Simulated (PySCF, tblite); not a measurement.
Isomers of C6H12P2. Level: GFN2-xTB in tblite, geometry and Hessian alike; calculated harmonic values, unscaled, isolated species. This tight-binding method is rough: wavenumbers can miss measured ones by several per cent, in bad cases by 10 to 20. Modes of hydrogen on phosphorus can be 10 to 20 % off. One conformer each.

Electronic energies: PBE0/pcSseg-1 single points on the GFN2-xTB geometries (PySCF, gas phase).

```csv
SMILES,"electronic energy, lowest = 0 (kJ/mol)"
C=[P@]1(P)CC=C(C)C1,181.1
CP(C)P1C=CCC1,0.0
CC#CP(CC)CP,167.3
```

Q: How do GFN2-xTB zero-point energies change the relative energies?

A: 
```json
{"SMILES": "CP(C)P1C=CCC1", "ZPE (kJ/mol)": "426.6", "of it from modes above 1550 cm⁻¹": "225.0", "electronic (kJ/mol)": "0.0", "with ZPE, lowest = 0 (kJ/mol)": "0.0", "lowest mode (cm⁻¹)": "41", "rings": "1"}
{"SMILES": "CC#CP(CC)CP", "ZPE (kJ/mol)": "410.5", "of it from modes above 1550 cm⁻¹": "219.5", "electronic (kJ/mol)": "167.3", "with ZPE, lowest = 0 (kJ/mol)": "151.2", "lowest mode (cm⁻¹)": "26", "rings": "0"}
{"SMILES": "C=[P@]1(P)CC=C(C)C1", "ZPE (kJ/mol)": "408.4", "of it from modes above 1550 cm⁻¹": "215.8", "electronic (kJ/mol)": "181.1", "with ZPE, lowest = 0 (kJ/mol)": "163.0", "lowest mode (cm⁻¹)": "41", "rings": "1"}
```

The zero-point energies span 18.2 kJ/mol, from `C=[P@]1(P)CC=C(C)C1` to `CP(C)P1C=CCC1`. The order is unchanged.

Q: And how do the electronic energies of GFN2-xTB itself compare?

A: `CP(C)P1C=CCC1` 0.0; `CC#CP(CC)CP` 169.9; `C=[P@]1(P)CC=C(C)C1` 147.7 kJ/mol, lowest = 0. Against the energies above, taken from the same isomer `CP(C)P1C=CCC1`, the largest difference is 33.4 kJ/mol.

Q: What do entropy and thermal enthalpy add at 298.15 K and 1 bar (rigid rotor, harmonic oscillator, one conformer each)?

A: 
```
             SMILES  point group  symmetry number  S (J/(mol K))  H − H(0) (kJ/mol)  ZPE + H − H(0) − TS (kJ/mol)
      CP(C)P1C=CCC1           C1                1          424.0              30.49                         330.7
        CC#CP(CC)CP           C1                1          478.0              35.59                         303.5
C=[P@]1(P)CC=C(C)C1           C1                1          425.4              31.19                         312.8
```

Wall time of the runs with 20 atoms in the input, where recorded: PBE0/pcSseg-1 NMR shielding in PySCF (3 runs), 38 s to 2.1 min each. They ran on one thread of Arm Neoverse V1 (where recorded). The times give a sense of scale. Some hosts were shared with other jobs, which can slow a run.
